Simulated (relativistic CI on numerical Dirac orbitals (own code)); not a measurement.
**Hyperfine structure of Ac²⁹⁺, mass number 227**

Computed by Dirac-Coulomb-Breit CI, orbitals from a KLI potential per configuration, model QED (radiative potential, 1s self-energy scaled to tabulated hydrogen-like ionisation energies), unscaled Slater integrals (own radial code, finite nucleus).

CI space (outside the closed core [Kr]): 4d¹⁰4f¹⁴, 4d¹⁰4f¹³5s, 4d¹⁰4f¹²5s², 4d¹⁰4f¹³5p, 4d¹⁰4f¹²5s5p, 4d¹⁰4f¹²5p², 4d¹⁰4f¹³5d, 4d¹⁰4f¹²5s5d, 4d⁹4f¹³5s², 4d¹⁰4f¹²5p5d, 4d⁹4f¹⁴5s, 4d¹⁰4f¹³5f, 4d⁹4f¹³5s5p, 4d¹⁰4f¹³6s, 4d¹⁰4f¹²5d², 4d⁹4f¹⁴5p. Levels of other configurations are missing.

Nuclear spin I = 3/2, μ = 1.1 μN, Q = 1.74 b (tables of Stone and Pyykkö). The electronic factors are computed for point nuclear moments, without core polarisation or the Bohr-Weisskopf and QED corrections.

```tsv
Level	E (cm⁻¹)	A (GHz)	B (GHz)
4d¹⁰4f¹³5s ³F°4	964095	107.8	-17
4d¹⁰4f¹³5s ³F°3	970703	-99.24	-14.8
4d¹⁰4f¹³5s ³F°2	1037642	-132.8	-12.4
4d¹⁰4f¹³5s ¹F°3	1043661	143.1	-15.8
4d¹⁰4f¹³5p ³D3	1469481	-30.89	-5.98
4d¹⁰4f¹³5p ³G3	1544961	51.24	-7.36
4d¹⁰4f¹³5p ³G5	1947849	8.771	92.5
4d¹⁰4f¹³5p ¹D2	1949412	-5.822	19
```

Levels with J = 0, under 50 % of one LS term, or S terms without an open s electron are left out. Small factors come from cancelling terms and can be off by tens of per cent or more.

At this charge energies of transitions that change n are usually good to better than 1 %, and those within a shell (Δn = 0) to a few per cent.

(1) Give the hyperfine levels of 4d¹⁰4f¹³5s ³F°4 relative to its centre of gravity.

## Answers

(1) With K = F(F + 1) − I(I + 1) − J(J + 1), E = AK/2 + B[¾K(K + 1) − I(I + 1)J(J + 1)]/[2I(2I − 1)J(2J − 1)]: F = 5/2: -816.9, F = 7/2: -427.9, F = 9/2: 61.36, F = 11/2: 642.6 GHz.

LS names give the leading component of a level, which can be under half, so a name can repeat, a term be missing and a line seem to break the LS rules.

The calculation behind this took 1.7 s (wall time) on one thread (processor not recorded).
